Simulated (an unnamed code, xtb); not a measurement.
# CH3F3OTi: which of two structures lies lower

We compare a, a singlet given by its coordinates, with b, a singlet given by its coordinates. Both are isolated molecules in the gas phase, relaxed with PBE0-D4/def2-SVP.

a (Å):

```xyz
9

C    -0.0020    0.5111    0.9317
F    -1.7619    0.6716   -1.4768
F     0.9996    0.6424   -2.0022
F    -0.5456   -1.7851   -1.0241
O     1.0653   -0.4060    0.6566
Ti   -0.2435   -0.0541   -1.0034
H     0.3988    1.5021    1.1786
H    -0.7255    0.1465    1.6739
H     0.9035   -1.2748    1.0486
```

Close contacts (Å): C1–O5 1.43, C1–Ti6 2.03, F2–Ti6 1.75, F3–Ti6 1.74, F4–Ti6 1.76, O5–Ti6 2.14, C1–H7 1.10, C1–H8 1.10, O5–H9 0.97, Ti6–H7 2.76, Ti6–H8 2.73, Ti6–H9 2.65.

b (Å):

```
atom    x (Å)    y (Å)    z (Å)
   C   0.2737  -1.2543   0.9737
   F  -1.3065   0.6858  -2.2053
   F   1.2727   1.7104  -1.5933
   F  -0.9676   2.4666  -0.0167
   O   0.0467  -0.1745   0.1302
  Ti  -0.2380   1.1690  -0.9190
   H  -0.0790  -1.0220   1.9916
   H  -0.2643  -2.1432   0.6062
   H   1.3509  -1.4839   1.0154
```

Close contacts (Å): C1–O5 1.39, F2–Ti6 1.74, F3–Ti6 1.74, F4–Ti6 1.74, O5–Ti6 1.73, C1–H7 1.10, C1–H8 1.10, C1–H9 1.10.

Estimate which is lower in electronic energy at CCSD(T)/def2-SVP + ΔMP2/def2-TZVPP, and by roughly how much.

The CCSD(T)/def2-SVP + ΔMP2/def2-TZVPP calculation puts structure b lower, by 33.5 kcal/mol.

Level by level:

| level | geometry | E(b) − E(a) (kcal/mol) | departure from the last row (kcal/mol) | job, with rough time for the two |
| --- | --- | --- | --- | --- |
| PBE0-D4/def2-SVP | PBE0-D4/def2-SVP | −37.4 | −4.0 | optimisation, 21 s |
| HF/def2-SVP | PBE0-D4/def2-SVP | −41.8 | −8.3 | part of the CCSD(T) run |
| MP2/def2-SVP | PBE0-D4/def2-SVP | −44.3 | −10.8 | part of the CCSD(T) run |
| CCSD(T)/def2-SVP | PBE0-D4/def2-SVP | −41.6 | −8.1 | single point |
| CCSD(T)/def2-SVP + ΔMP2/def2-TZVPP | PBE0-D4/def2-SVP | −33.5 |  | single point, 27 s |

None of the levels shown reverses the order. The largest departure from CCSD(T)/def2-SVP + ΔMP2/def2-TZVPP is that of MP2/def2-SVP, 10.8 kcal/mol. Levels run at GFN2-xTB geometries aren't shown. The last row adds to CCSD(T) the change of the MP2 difference between the two basis sets, here +8.1 kcal/mol, a large step that makes the value less sure.

With thermal terms from frequencies at re-optimised GFN2-xTB minima (ideal gas, soft modes damped towards free rotors, one conformer each, 298.15 K, 1 atm): on the last row, ΔE + ΔZPE = −32.5, ΔH = −32.2, ΔG = −33.0 kcal/mol.

The T1 diagnostic of structure b is large, so the coupled-cluster value is less sure. The correlated steps freeze 10 core orbitals. Codes used: unnamed code, xtb 6.7.1; the last row on 2 threads of AMD EPYC 9R45 96-Core Processor (Zen 5) on a shared host.
